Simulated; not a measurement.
Consider the ligand exchange at a Ga–N bond: `O=C=[N][Ga]([Cl])[Cl]` + NH₃ → `[NH2][Ga]([Cl])[Cl]` + `N=C=O`.

Calculated with an electronic-structure code (gas phase, PBE0-D4/def2-TZVP geometries, no zero-point term in ΔE). CBS: MP2 limit from def2 TZ/QZ plus the TZ coupled-cluster correction, frozen cores. This one scheme is used for every species. DFT in def2-TZVPP. For Ga outer-core shells are correlated without core-valence functions, which leaves a few kJ/mol of doubt a bond. Scalar relativity is left out up to krypton. Each species was taken in one conformer, which may not be the lowest.

```
        level  ΔE (kJ/mol)
    r2SCAN-D4         25.5
CCSD/def2-SVP         33.4
```

(1) What does CCSD(T)/CBS give? (Best estimate.)

Largest T1 diagnostic among the species: 0.018.

## Answers

(1) Computed: +27.1 kJ/mol. The listed levels differ from it by -1.6, 6.3 kJ/mol.

In def2-TZVPP, CCSD(T) changes the Hartree–Fock value by −8.9 kJ/mol (the triples alone add −0.5 kJ/mol) and MP2 changes it by −8.2 kJ/mol. From PBE to PBE0 (25 % exact exchange), in def2-TZVPP and without D4, ΔE moves by +4.3 kJ/mol. At CCSD(T), def2-SVP lies +5.9 kJ/mol from the extrapolated value and def2-TZVPP +4.5 kJ/mol.

CCSD(T)/CBS has its own doubt, a few kJ/mol and more with outer-core shells, so smaller differences from it don't rank the levels.

Wall times of runs on species here (4 to 6 atoms): CCSD(T)/def2-SVP single point (4 runs), 0.51 to 6.5 s each; PBE0-D4/def2-TZVP vibrational analysis (4 runs), 7.5 s to 1.9 min each. They ran on 2 to 4 threads of various AMD EPYC and Arm Neoverse processors (where recorded). Some hosts were shared with other jobs. The program was a development build.
